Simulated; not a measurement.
The numbers below are computed, except where a source is named.
Species: Pa80+. Configuration: [Ne] 3s1. Code: a radial shooting solver on a logarithmic mesh with Libxc functionals. Model: Dirac Kohn-Sham, BLYP, spin-unpolarised, spherical densities, point nucleus; speed of light set to 274.072 atomic units (2 times the physical value, a model run).

Normalised radial functions P(r) = r R(r) (large component), r in bohr:

```
   r/bohr * 2p3/2 (the largest magnitude, 4.1, reaches the edge; | marks zero)
  0.00117 *
 0.001452 *
 0.001802 |*
 0.002236 |*
 0.002775 |*
 0.003444 | *
 0.004274 |  *
 0.005305 |    *
 0.006584 |      *
 0.008171 |         *
  0.01014 |             *
  0.01259 |                  *
  0.01562 |                        *
  0.01939 |                               *
  0.02406 |                                       *
  0.02986 |                                               *
  0.03706 |                                                    *
    0.046 |                                                      *
  0.05664 |                                                   *
  0.07029 |                                           *
  0.08724 |                                *
   0.1083 |                   *
   0.1344 |         *
   0.1668 |   *
    0.207 |*
   0.2569 *
   0.3188 *
   0.3957 *
   0.4911 *
```

2p3/2: eigenvalue -23951 eV, 0 radial nodes, <r> = 0.0572 bohr, 90 % of the charge inside 0.0921 bohr.

Timing: the calculation behind this took 0.07 s of wall time on one thread (processor not recorded).
